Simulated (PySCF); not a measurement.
**Dipole response of Sg⁶⁸⁺ (seaborgium, charge +68)**

[Kr] 4d2, high-spin 3F determinant. All numbers are calculated (PySCF 2.14, the spin-free X2C one-electron Hamiltonian (Gaussian nucleus), in an even-tempered Gaussian basis (17 s from 12 bohr⁻², ratio 2.5; 14 p from 16 bohr⁻², ratio 2.5; 8 d from 16 bohr⁻², ratio 2.5; 4 f from 64 bohr⁻², ratio 2.7; 3 g from 96 bohr⁻², ratio 2.7)). Coupled (time-dependent) response in atomic units; α is the mean over directions.

```
method  mean α (bohr³)  C₆ (like pair)      S(−4)
   UHF        0.006552       0.0009088  1.156e-05
```

S(−4) is the Cauchy moment in α(ω) = α(0) + S(−4) ω² + …

Spin-orbit coupling is absent.

α(iu) at UHF:

```
u (hartree)  α(iu) (bohr³)
          0       0.006552
       3.00       0.006449
       6.00       0.006164
       12.0       0.005268
       18.0       0.004302
       24.0       0.003492
       30.0       0.002871
       45.0       0.001917
       60.0       0.001417
       90.0      0.0009225
        150      0.0005260
```

For an ion, C₆ is the dispersion term alone; charge-induced terms of lower order in 1/R come first.

Spin-orbit coupling is strong in this species (close to jj coupling), so the high-spin LS determinant is a model state, not a physical level.
